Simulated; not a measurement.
Computed with an electronic-structure code on PBE0-D4/def2-TZVP structures; ΔE is electronic, products minus reactants. CCSD(T)/CBS adds triple-zeta CCSD(T) − MP2 to the extrapolated MP2 energy (def2 sets, frozen cores). This one scheme is used for every species. Functionals use def2-TZVPP. Each species was taken in one conformer, which may not be the lowest.

Reaction (substitution at a C–N bond): `C=C=NCS` + `O[SiH3]` → `[SiH3]OCS` + `C=C=N`

`C=C=NCS`:

```xyz
10

C    -0.666    1.646   -1.448
C    -0.625    0.633   -0.626
N    -0.651   -0.336    0.107
C     0.385   -0.602    1.084
S     1.457   -1.969    0.590
H    -1.169    2.561   -1.164
H    -0.199    1.576   -2.421
H     1.055    0.250    1.228
H    -0.093   -0.843    2.032
H     0.506   -2.916    0.619
```

`O[SiH3]`:

Z-matrix (Å, degrees):
```
Si
O 1 1.648
H 1 1.489 2 111.7
H 1 1.489 2 111.7 3 120.9
H 1 1.481 2 105.9 3 -119.6
H 2 0.957 1 117.9 3 -60.5
```

`[SiH3]OCS`:

Z-matrix (Å, degrees):
```
Si
O 1 1.649
H 1 1.479 2 106.2
H 1 1.489 2 110.5 3 -120.0
H 1 1.489 2 110.7 3 120.2
C 2 1.400 1 122.5 3 178.9
S 6 1.798 2 112.1 1 179.7
H 6 1.096 2 111.3 1 62.9
H 6 1.095 2 111.0 1 -57.8
H 7 1.343 6 96.4 2 71.5
```

`C=C=N`:

```xyz
6

C     0.280    0.676    0.638
C    -0.068   -0.136   -0.323
N    -0.366   -0.807   -1.294
H    -0.455    1.324    1.095
H     1.302    0.696    0.990
H    -0.692   -1.752   -1.105
```

```json
{"level": "r2SCAN-D4", "ΔE (eV)": "0.24"}
{"level": "ωB97M-V", "ΔE (eV)": "0.24"}
{"level": "CCSD/def2-TZVPP", "ΔE (eV)": "0.27"}
{"level": "CCSD(T)/def2-TZVPP", "ΔE (eV)": "0.28"}
```

**Question.** What does CCSD(T)/CBS give? (Best estimate.)

**Answer.** The program gave: +0.29 eV. The listed levels differ from it by -0.05, -0.05, -0.02, -0.01 eV.

Largest T1 diagnostic among the species: 0.015.

In def2-TZVPP, CCSD(T) changes the Hartree–Fock value by +0.06 eV (the triples alone add +0.01 eV) and MP2 changes it by +0.13 eV.

CCSD(T)/CBS has its own doubt, a few kJ/mol and more with outer-core shells, so smaller differences from it don't rank the levels.

Wall-clock times of runs on species here (6 to 10 atoms): PBE0-D4/def2-TZVPP single point (4 runs), 0.6 to 3.1 s each; r2SCAN-D4/def2-TZVPP single point (4 runs), 1.2 to 4 s each; B97M-V/def2-TZVPP single point (3 runs), 1.8 to 6 s each; PBE0-D4/def2-TZVP relaxation (4 runs), 6 to 37 s each; PBE0-D4/def2-TZVP vibrational analysis (3 runs), 15 to 97 s each; CCSD(T)/def2-TZVPP single point (4 runs), 4.2 s to 1.7 min each. They ran on 2 to 4 threads of various Arm Neoverse and Intel Xeon processors (where recorded). Some hosts were shared, so the times are rough. The program was a development build.
